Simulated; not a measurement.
A series at Ti: from `[CH3][Ti]([OH])([OH])[OH]`, ligands are replaced one by one, each step taking up HCl and setting free H₂O; n counts the steps. PBE0-D4/def2-TZVP geometries. Each molecule was computed in one conformer, which needn't be the lowest.

| n | molecule | HOMO energy, ωB97M-V/def2-TZVPP (eV) |
| --- | --- | --- |
| 0 | `[CH3][Ti]([OH])([OH])[OH]` | -9.87 |
| 1 | `[CH3][Ti]([OH])([OH])[Cl]` | -10.37 |
| 2 | `[CH3][Ti]([OH])([Cl])[Cl]` | -10.87 |
| 3 | `[CH3][Ti]([Cl])([Cl])[Cl]` | ? |

By hand: fit a straight line y = ȳ + b (n − n̄) to the 3 given rows and predict n = 3.

n̄ = 1.000, ȳ = -10.370; Σ(n − n̄)(y − ȳ) = -1.000, Σ(n − n̄)² = 2.000, so b = -0.500 eV a step. Prediction: -10.370 + (-0.500) × (2.000) = -11.37 eV.

By hand: compare with the computed value, -11.35 eV, and give the steps along the whole series.

The line misses by 0.02 eV (computed minus predicted). Steps: -0.50, -0.50, -0.48 eV.

The steps differ by at most 0.02 eV, 4.1 % of a mean step, so the ligands' effects nearly add and a line is close. The miss is 1.4 % of the series' range.

Wall-clock times of runs on species here (8 to 11 atoms): PBE0-D4/def2-TZVPP single point (4 runs), 3.4 to 4.3 s each; PBE0-D4/def2-TZVP vibrational analysis (4 runs), 1.9 to 2.8 min each. They ran on 4 threads of various AMD EPYC, Arm Neoverse and Intel Xeon processors (where recorded). Some hosts were shared with other jobs. The program was a development build.
